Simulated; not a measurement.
An input meant for ZrBrCl₃ (charge 0, singlet; atoms displaced at random, 0.08 Å in each coordinate).

```yaml
crystal:
  periodic: [false, false, false]
  atoms:
    - {symbol: Zr, position_ang: [-0.024157, -0.051038, 0.005987]}
    - {symbol: Br, position_ang: [0.102339, 0.029503, 2.305605]}
    - {symbol: D, position_ang: [2.195352, -0.039942, -0.757938]}
    - {symbol: Cl, position_ang: [-1.097351, 1.851295, -0.768034]}
    - {symbol: Cl, position_ang: [-0.964983, -1.845116, -0.708125]}
basis:
  gaussian: {orbitals: def2-SVP, nuclear_model: gaussian}
hamiltonian: {xc: {name: r2SCANh}}
scf: {omitted_lower_state_checks: [starts]}
output: {forces: true}
```

```sh
$ dft run in.yaml --threads 4 --pin off --events-out ev --progress --plain --max-ram 3916MiB
```

Shortened log:

```
Error: YAML parse error: error: line 6 column 16: `D` is not an element symbol (H … Og, case-exact)
 --> <input>:6:16
4 |     - {symbol: Zr, position_ang: [-0.024157, -0.051038, 0.005987]}
5 |     - {symbol: Br, position_ang: [0.102339, 0.029503, 2.305605]}
6 |     - {symbol: D, position_ang: [2.195352, -0.039942, -0.757938]}
7 |     - {symbol: Cl, position_ang: [-1.097351, 1.851295, -0.768034]}
8 |     - {symbol: Cl, position_ang: [-0.964983, -1.845116, -0.708125]}
```

In this input an element symbol is wrong. The program refused the input.

Timing: the run behind this (5 atoms in its input) lasted 0.05 s of wall time on 4 threads of Arm Neoverse V1. The host was shared, so the time is rough. The program was a development build.
